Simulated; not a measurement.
A set of 12 reactions (substitution), with CCSD(T)/CBS values in kJ/mol:

```json
{"reaction": "`C=CC(C)Cl` + H₂S → `C=CC(C)S` + HCl", "ΔE": "-6.7"}
{"reaction": "`OCCC[SiH3]` + H₂Se → `OC[SeH]` + `CC[SiH3]`", "ΔE": "9.2"}
{"reaction": "`C/C=C/N` + `[AlH2][SH]` → `C/C=C\\[S][AlH2]` + NH₃", "ΔE": "-7.6"}
{"reaction": "`CC(Br)Br` + `F[SiH]([SiH3])S` → `CS[SiH](F)[SiH3]` + `BrCBr`", "ΔE": "30.2"}
{"reaction": "`NC1=N[SiH2]S1` + H–F → `FC1=N[SiH2]S1` + NH₃", "ΔE": "51.4"}
{"reaction": "`[F][Zn][CH2][SiH3]` + `[CH3][AlH][OH]` → `[CH3][AlH][O]C[SiH3]` + `[F][ZnH]`", "ΔE": "117.3"}
{"reaction": "`CO/C=C/O` + H–F → `CO/C=C/F` + H₂O", "ΔE": "7.4"}
{"reaction": "`FC(I)O[SiH3]` + H–F → `FC(F)I` + `O[SiH3]`", "ΔE": "18.8"}
{"reaction": "`C=C[Si](Cl)(Cl)Cl` + `OB(O)Cl` → `C=COB(O)Cl` + `Cl[SiH](Cl)Cl`", "ΔE": "82.5"}
{"reaction": "`[TeH]CI` + HI → `ICI` + H₂Te", "ΔE": "15.6"}
{"reaction": "`CB/C=C/[SiH3]` + `C[Se][SiH2]O` → `CO[SiH2][Se]C` + `B/C=C/[SiH3]`", "ΔE": "98.7"}
{"reaction": "`CC(Br)Br` + HBr → `BrC(Br)Br` + CH₄", "ΔE": "47.1"}
```

Computed with an electronic-structure code on PBE0-D4/def2-TZVP structures; ΔE is electronic, products minus reactants. CCSD(T)/CBS is the MP2 limit (def2-TZVPP, def2-QZVPP) plus CCSD(T) − MP2 in def2-TZVPP, frozen cores. This one scheme is used for every species. Double bonds are as drawn, so ΔE can hold a change between cis and trans. Functionals use def2-TZVPP. B3LYP here is the variant with VWN-RPA as its local correlation; programs differ in this. Elements past krypton have def2 core potentials. For Br, I, Se, Te outer-core shells are correlated without core-valence functions, which leaves a few kJ/mol of doubt a bond. Scalar relativity is left out up to krypton. One conformer a species, not always the lowest.

Q: Give the mean, mean absolute and largest difference (level minus CCSD(T)/CBS, kJ/mol) for: PBE-D4, r2SCAN-D4, ωB97M-V, r2SCAN, B3LYP, MP2/def2-TZVPP, SCS-MP2/def2-TZVPP, CCSD/def2-TZVPP, CCSD(T)/def2-TZVPP, HF/def2-QZVPP, MP2/def2-QZVPP, SCS-MP2/def2-QZVPP, MP2/CBS(def2), CCSD/CBS(def2). (Best estimate.)

A: Computed: 
```
             level  mean  mean absolute  largest
            PBE-D4  -5.1            5.6    -13.3
         r2SCAN-D4  -3.6            4.8     -9.9
           ωB97M-V  -3.1            4.1    -11.6
            r2SCAN  -3.8            5.6    -11.7
             B3LYP  -5.1           11.0     27.4
    MP2/def2-TZVPP   1.3            3.7      7.3
SCS-MP2/def2-TZVPP  -1.3            2.1     -5.5
   CCSD/def2-TZVPP  -0.7            4.0     11.3
CCSD(T)/def2-TZVPP  -1.1            2.3     -5.6
     HF/def2-QZVPP  -3.1           13.8     38.6
    MP2/def2-QZVPP   1.8            4.9     10.6
SCS-MP2/def2-QZVPP  -0.6            1.5     -3.6
     MP2/CBS(def2)   2.4            5.9     12.9
    CCSD/CBS(def2)   0.4            1.7      7.2
```

The largest T1 diagnostic in the set is 0.018, for `[F][ZnH]` (customary mark 0.02).

CCSD(T)/CBS is a level of theory with its own doubt, and the functionals carry their triple-zeta basis error, so these figures describe this set and don't rank the functionals.

Wall-clock times of runs on species here (2 to 15 atoms): PBE-D4/def2-TZVPP single point (44 runs), 0.2 to 8.5 s each on 2 to 4 threads, plus one NVIDIA H100 GPU for one of the runs; r2SCAN-D4/def2-TZVPP single point (44 runs), 0.45 to 17 s each on 2 to 4 threads, plus one NVIDIA H100 GPU for one of the runs; CCSD(T)/def2-QZVPP single point (12 runs), 0.75 to 59 s each on 2 threads, plus one NVIDIA H100 GPU for one of the runs; wB97M-V/def2-TZVPP single point (44 runs), 0.55 to 30 s each on 2 to 4 threads, plus one NVIDIA H100 GPU for one of the runs; PBE0-D4/def2-TZVP relaxation (44 runs), 0.6 to 71 s each on 2 to 4 threads, plus one NVIDIA H100 GPU for one of the runs; CCSD(T)/def2-TZVPP single point (42 runs), 0.25 s to 17 min each on 2 to 4 threads, plus one NVIDIA H100 GPU for one of the runs. They ran on various AMD EPYC, Arm Neoverse and Intel Xeon processors (where recorded). Some hosts and some GPUs were shared with other jobs. The program was a development build.
